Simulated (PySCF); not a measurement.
A side-by-side comparison of computed properties.

First species: C7H12P2.
SMILES: `C#CP(C1CC1)P(C)C`

Second species: C₈H₁₁NSi.
SMILES with atom numbers: `[cH:1]1[cH:2][c:3]([C@H:4]2[CH2:5][CH2:6][SiH2:7]2)[cH:8][cH:9][n:10]1` (hydrogens: H11 on C1; H12 on C2; H13 on C4; H14, H15 on C5; H16, H17 on C6; H18, H19 on Si7; H20 on C8; H21 on C9)

Levels: PBE0/pcSseg-1 for dipole moment, HOMO energy, LUMO energy and HOMO–LUMO gap; GFN2-xTB for rotational constant A and rotational constant C. Geometries: GFN2-xTB. Each structure is a single optimised conformer of the isolated species, non-relativistic unless stated; the electronic structure was computed with PySCF and density fitting.

The conformers computed, where there is a choice (atom-mapped SMILES and torsion angles):
- `[CH:1]#[C:2][P:3]([CH:4]1[CH2:5][CH2:6]1)[P:7]([CH3:8])[CH3:9]`: C2–P3–C4–C5 -162°, C2–P3–P7–C8 177°
- `[cH:1]1[cH:2][c:3]([C@H:4]2[CH2:5][CH2:6][SiH2:7]2)[cH:8][cH:9][n:10]1`: C2–C3–C4–C5 140°

```json
{"property": "dipole moment", "column X": "0.69 D", "column Y": "3.25 D"}
{"property": "HOMO energy", "column X": "-6.26 eV", "column Y": "-7.15 eV"}
{"property": "LUMO energy", "column X": "-0.25 eV", "column Y": "-0.62 eV"}
{"property": "HOMO–LUMO gap", "column X": "6.01 eV", "column Y": "6.53 eV"}
{"property": "rotational constant A", "column X": "1.458 GHz", "column Y": "2.755 GHz"}
{"property": "rotational constant C", "column X": "0.658 GHz", "column Y": "0.661 GHz"}
```

Question: Which column belongs to which species?

Answer: Column X is the first species and column Y the second. The first has 21 atoms and 84 electrons, the second 21 and 80.

Question: How does each property change from the first species to the second?

Answer: dipole moment +2.56 D; HOMO energy -0.89 eV; LUMO energy -0.37 eV; HOMO–LUMO gap +0.52 eV; rotational constant A +1.297 GHz; rotational constant C +0.003 GHz.

On the first: The dipole matches unit charges of opposite sign 0.14 Å apart (1 e·Å = 4.8032 D).

On the second: The dipole matches unit charges of opposite sign 0.68 Å apart (1 e·Å = 4.8032 D).

Cost: of two timed runs behind this (PBE0/pcSseg-1 NMR shielding; inputs of 21 atoms), the shorter took 95 s of wall time and the longer 2.8 min, on one thread of Arm Neoverse N1 (where recorded). Some hosts were shared with other jobs, which can slow a run.
